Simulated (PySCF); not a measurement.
Isomers of C7H6F3P, one GFN2-xTB conformer each. Single-point energies are computed at PBE0/pcSseg-1 (PySCF, gas phase, no added dispersion term), electronic only.

| SMILES | GFN2-xTB relative energy (kcal/mol) |
| --- | --- |
| Cc1cccc(C(F)(F)F)p1 | 0.0 |
| C=CP(C#CC)C(F)=C(F)F | 80.5 |
| C=CC1=C(C)P1C(F)=C(F)F | 74.4 |
| C=Cc1c[pH]cc1C(F)(F)F | 29.4 |

Conformers: `[CH2:1]=[CH:2][P:3]([C:4]#[C:5][CH3:6])[C:7]([F:8])=[C:9]([F:10])[F:11]` with C1–C2–P3–C4 26°, C2–P3–C7–F8 129°; `[CH2:1]=[CH:2][C:3]1=[C:4]([CH3:5])[P:6]1[C:7]([F:8])=[C:9]([F:10])[F:11]` with C1–C2–C3–C4 176°, C4–P6–C7–F8 -18°; `[CH2:1]=[CH:2][c:3]1[cH:4][pH:5][cH:6][c:7]1[C:8]([F:9])([F:10])[F:11]` with C1–C2–C3–C4 -27°.

Task: What does PBE0/pcSseg-1 give for the same structures?

Result: 
| SMILES | PBE0/pcSseg-1 E (Eh) | PBE0/pcSseg-1 (kcal/mol) | GFN2-xTB (kcal/mol) | point group |
| --- | --- | --- | --- | --- |
| Cc1cccc(C(F)(F)F)p1 | -910.44294 | 0.0 | 0.0 | near Cs |
| C=Cc1c[pH]cc1C(F)(F)F | -910.39280 | 31.5 | 29.4 | C1 |
| C=CC1=C(C)P1C(F)=C(F)F | -910.30997 | 83.4 | 74.4 | C1 |
| C=CP(C#CC)C(F)=C(F)F | -910.29153 | 95.0 | 80.5 | C1 |

Both levels put the same isomer lowest; measured from each level's own lowest isomer, the values differ by up to 14.5 kcal/mol (C=CP(C#CC)C(F)=C(F)F: 80.5 against 95.0). As drawn, the lowest has an aromatic ring, which the highest lacks; the highest has a C≡C bond and a C=C bond outside aromatic rings, which the lowest lacks.

Task: Which frontier levels, dipoles and rotational constants go with these structures?

Result: 
```json
{"SMILES": "Cc1cccc(C(F)(F)F)p1", "HOMO (eV, PBE0/pcSseg-1)": "-7.49", "LUMO (eV)": "-1.98", "dipole (D)": "4.12", "A, B, C (MHz)": "1936, 658.9, 539.2"}
{"SMILES": "C=Cc1c[pH]cc1C(F)(F)F", "HOMO (eV, PBE0/pcSseg-1)": "-6.93", "LUMO (eV)": "-1.97", "dipole (D)": "2.41", "A, B, C (MHz)": "1224, 853.2, 555.9"}
{"SMILES": "C=CC1=C(C)P1C(F)=C(F)F", "HOMO (eV, PBE0/pcSseg-1)": "-6.82", "LUMO (eV)": "-1.37", "dipole (D)": "2.60", "A, B, C (MHz)": "1365, 601.0, 534.0"}
{"SMILES": "C=CP(C#CC)C(F)=C(F)F", "HOMO (eV, PBE0/pcSseg-1)": "-7.06", "LUMO (eV)": "-0.53", "dipole (D)": "2.92", "A, B, C (MHz)": "1096, 684.5, 602.8"}
```

Time and hardware: 4 timed runs behind this (PBE0/pcSseg-1 NMR shielding; inputs of 17 atoms) took 48 s to 2.6 min of wall time each, on one thread of Arm Neoverse V1 or Intel Xeon Platinum 8488C (where recorded). Some hosts were shared with other jobs.
